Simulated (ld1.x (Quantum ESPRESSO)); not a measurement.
**Pseudopotential generation for cerium (Ce): ultrasoft, PBEsol, scalar-relativistic.**

| Property | Result |
| --- | --- |
| Element | Ce |
| Generator | ld1.x (Quantum ESPRESSO) 7.5 |
| Type | ultrasoft |
| Functional | PBEsol |
| Relativity | scalar-relativistic |
| Frozen core | [Kr] 4d10 |
| Valence charge | 12 |
| Reference configuration | 4f1 5s2 5p6 5d1 6s2 6p0 |
| Partial waves | 5s (bound): rcut 2.20, rcutus 3.05 bohr; 6s (bound): rcut 2.20, rcutus 3.05 bohr; 5p (bound): rcut 2.30, rcutus 2.60 bohr; 6p (bound, empty): rcut 2.30, rcutus 2.60 bohr; 5d (bound): rcut 1.90, rcutus 2.45 bohr; 5d channel at 0.9 Ry: rcut 1.90, rcutus 2.45 bohr; 4f (bound): rcut 0.95, rcutus 1.15 bohr; 4f channel at 0.2 Ry: rcut 0.95, rcutus 1.15 bohr |
| Local potential | all-electron potential smoothed inside 1.95 bohr (lloc = -2) |
| Core correction | none |
| Augmentation charge | built from norm-conserving waves at rcut, not smoothed further |

All-electron outer shells of the reference configuration (PBEsol, scalar-relativistic, ld1.x):

```
shell  level (eV)  outermost node (bohr)  outermost maximum (bohr)
   4p     -210.81                   0.33                      0.62
   4d     -110.40                   0.31                      0.66
   5s      -40.61                   0.75                      1.37
   5p      -23.22                   0.81                      1.55
   4f       -5.42                      –                      0.71
   6s       -3.77                   1.82                      3.72
   5d       -3.07                   0.92                      2.18
   6p       -1.33                   2.15                      4.84
```

Question: Does the generator finish with these settings?

Answer: No. ld1.x (Quantum ESPRESSO) 7.5 stopped with "chargeps: negative rho": the pseudo-density turned negative during the self-consistent test, most likely because a state had been found with a wrong node count and its wave set to zero before. Before that it printed "Warning: n=1, l=0 expected 0 nodes, found 1".

Run time: the run behind this lasted 0.8 s of wall time on one thread (processor not recorded).
